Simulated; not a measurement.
A set of 12 reactions (ligand exchange), with CCSD(T)/CBS values in kJ/mol:

```
                                                                         reaction      ΔE
                        `O=C(O)[CH2][GeH3]` + `OPO` → `O[P](O)[GeH3]` + `CC(=O)O`   -13.2
                                       `O[B](F)[GeH3]` + HI → `[GeH3][I]` + `OBF`   -96.9
         `OCOB[SiH3]` + `C[O][Al]([OH])[OH]` → `C[O][Al]([OH])[O][SiH3]` + `BOCO`  -131.3
                                 `CBOCC` + `[NH2][AlH2]` → `CB[NH][AlH2]` + `CCO`    35.4
                `O=C(O)O[SiH2][SiH3]` + `CC=N` → `C/C=N\[SiH3]` + `O=C(O)O[SiH3]`   -29.6
                        `BN(CC)[SiH2]Cl` + `NB(O)Cl` → `BOB(N)Cl` + `CCN[SiH2]Cl`    17.8
                  `C[SiH2]/C=C/[SiH3]` + `NB(O)F` → `C[SiH2]OB(N)F` + `C=C[SiH3]`  -105.0
`[SiH3][AlH][GeH3]` + `N[SiH2][SiH3]` → `[SiH3][SiH2][NH][GeH3]` + `[AlH2][SiH3]`    23.5
                         `B[B]([SiH3])[SnH3]` + CH₃OH → `C[O][SnH3]` + `BB[SiH3]`    15.8
                                `B[SiH2]Br` + `COC(O)S` → `BSC(O)OC` + `[SiH3]Br`  -131.4
                              `C#[C][AlH][OH]` + `FBS` → `[OH][AlH][S]BF` + `C#C`   -64.0
                      `CS[SiH2][GeH3]` + `OC(O)F` → `OC(F)[O][GeH3]` + `CS[SiH3]`   -12.4
```

Computed with an electronic-structure code on PBE0-D4/def2-TZVP structures; ΔE is electronic, products minus reactants. CCSD(T)/CBS adds triple-zeta CCSD(T) − MP2 to the extrapolated MP2 energy (def2 sets, frozen cores). This one scheme is used for every species. Double bonds are as drawn, so ΔE can hold a change between cis and trans. Functionals use def2-TZVPP. B3LYP here is the variant with VWN-RPA as its local correlation; programs differ in this. Elements past krypton have def2 core potentials. For Br, Ge, I, Sn outer-core shells are correlated without core-valence functions, which leaves a few kJ/mol of doubt a bond. Scalar relativity is left out up to krypton. Each species was taken in one conformer, which may not be the lowest. Close contacts that the SMILES don't draw, and that count in the energies: H···Al 1.95 Å in `CB[NH][AlH2]`; F···Al 2.04 Å in `[OH][AlH][S]BF`.

(1) Give the mean, mean absolute and largest difference (level minus CCSD(T)/CBS, kJ/mol) for: r2SCAN-D4, B3LYP-D4, ωB97M-V, B2PLYP, PBE, PBE0, HF/def2-TZVPP, MP2/def2-TZVPP, CCSD(T)/def2-TZVPP, HF/def2-QZVPP, MP2/def2-QZVPP, HF/CBS(def2), MP2/CBS(def2), CCSD/CBS(def2). (Estimate.)

The largest T1 diagnostic in the set is 0.016, for `B[B]([SiH3])[SnH3]` (customary mark 0.02).

CCSD(T)/CBS is a level of theory with its own doubt, and the functionals carry their triple-zeta basis error, so these figures describe this set and don't rank the functionals.

Results:

(1) The calculation gave: 
| level | mean | mean absolute | largest |
| --- | --- | --- | --- |
| r2SCAN-D4 | -0.1 | 3.9 | -10.2 |
| B3LYP-D4 | -1.2 | 4.5 | 11.7 |
| ωB97M-V | -1.5 | 1.9 | -4.8 |
| B2PLYP | -2.9 | 6.0 | 11.2 |
| PBE | 6.2 | 10.6 | 22.3 |
| PBE0 | 3.9 | 6.9 | 13.3 |
| HF/def2-TZVPP | -10.5 | 21.1 | -35.9 |
| MP2/def2-TZVPP | -2.8 | 5.4 | -9.7 |
| CCSD(T)/def2-TZVPP | 0.7 | 2.2 | 5.3 |
| HF/def2-QZVPP | -11.6 | 22.0 | -38.0 |
| MP2/def2-QZVPP | -3.5 | 5.1 | -10.5 |
| HF/CBS(def2) | -11.7 | 22.2 | -38.3 |
| MP2/CBS(def2) | -3.4 | 4.8 | -11.2 |
| CCSD/CBS(def2) | -0.8 | 2.8 | 5.5 |

Wall times of runs on species here (2 to 15 atoms): PBE0-D4/def2-TZVPP single point (48 runs), 0.35 to 13 s each on 2 to 4 threads, plus one NVIDIA H100 GPU for 5 of the runs; r2SCAN-D4/def2-TZVPP single point (48 runs), 0.65 to 17 s each on 2 to 4 threads, plus one NVIDIA H100 GPU for 5 of the runs; wB97M-V/def2-TZVPP single point (48 runs), 1.1 to 41 s each on 2 to 4 threads, plus one NVIDIA H100 GPU for 5 of the runs; MP2/def2-QZVPP single point (39 runs), 3.3 to 69 s each on 2 to 4 threads, plus one NVIDIA H100 GPU for 5 of the runs; CCSD(T)/def2-TZVPP single point (48 runs), 0.8 s to 6.8 min each on 2 to 4 threads, plus one NVIDIA H100 GPU for 6 of the runs; PBE0-D4/def2-TZVP vibrational analysis (40 runs), 3.6 s to 7.1 min each on 2 to 4 threads, plus one NVIDIA H100 GPU for one of the runs. They ran on various AMD EPYC, Arm Neoverse and Intel Xeon processors (where recorded). Some hosts and some GPUs were shared with other jobs. The program was a development build.
